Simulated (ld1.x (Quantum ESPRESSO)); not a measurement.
# Building the PAW potential for uranium (U) (PBE, scalar-relativistic).

ld1.x (Quantum ESPRESSO) 7.5 input, shortened:

```
&input
   title='U', zed=92., rel=1, dft='PBE', iswitch=3,
   config='[Rn] 5f3 6d1 7s2 7p0'
 /
 &inputp
   pseudotype=3, lpaw=.true., tm=.true., lloc=-2, rcloc=1.15,
   nlcc=.true., new_core_ps=.true., rcore=1.55,
   which_augfun='BESSEL', rmatch_augfun=0.95
 /
8
6S  1  0   2.00   0.00  1.90  2.15  0.0
7S  2  0   2.00   0.00  1.90  2.15  0.0
6P  2  1   6.00   0.00  2.80  3.65  0.0
7P  3  1   0.00   0.00  2.80  3.65  0.0
5D  3  2  10.00   0.00  1.25  1.50  0.0
6D  4  2   1.00   0.00  1.25  1.50  0.0
5F  4  3   3.00   0.00  1.90  2.05  0.0
5F  4  3   0.00   3.00  1.90  2.05  0.0
 &test
   configts(1)='5d10 5f3 6s2 6p6 6d1 7s2 7p0'
 /
```

All-electron outer shells of the reference configuration (PBE, scalar-relativistic, ld1.x):

| shell | level (eV) | outermost node (bohr) | outermost maximum (bohr) |
| --- | --- | --- | --- |
| 5s | -310.29 | 0.37 | 0.63 |
| 5p | -207.22 | 0.41 | 0.71 |
| 5d | -98.98 | 0.43 | 0.80 |
| 6s | -47.86 | 0.78 | 1.35 |
| 6p | -23.24 | 0.89 | 1.61 |
| 7s | -4.23 | 1.75 | 3.50 |
| 5f | -3.34 | 0.44 | 1.05 |
| 6d | -2.33 | 1.07 | 2.41 |
| 7p | -1.15 | 2.22 | 4.97 |

Results:

```json
{
 "Ghost test": "ghost state, extra bound levels that the all-electron valence spectrum of the same l lacks: s at -104.0 eV (p not tested); a true bound ghost makes a file unfit for plane-wave use (spherical-Bessel basis up to 400 Ry, 20 bohr box)",
 "Largest excitation error": "-1017 meV (all-electron minus pseudo) for 5d9 5f3 6s2 6p6 6d1 7s2 7p0, out of 7 test configurations",
 "Lowest eigenvalue of the overlap operator": "-0.95 (p channel); it is negative, so in a basis up to 400 Ry S is not positive definite and the file is unfit for use"
}
```

Note: ghost state, extra bound levels that the all-electron valence spectrum of the same l lacks: s at -104.0 eV (p not tested). A true bound ghost makes a file unfit for plane-wave use. Its overlap operator is not positive definite in a basis up to 400 Ry (lowest eigenvalue p -0.95), so the file is unfit for use: the generalised eigenproblem breaks down once the basis is large enough, and its test numbers describe a broken file.

Generation and tests took about 3.3 s on one core of a shared server CPU.
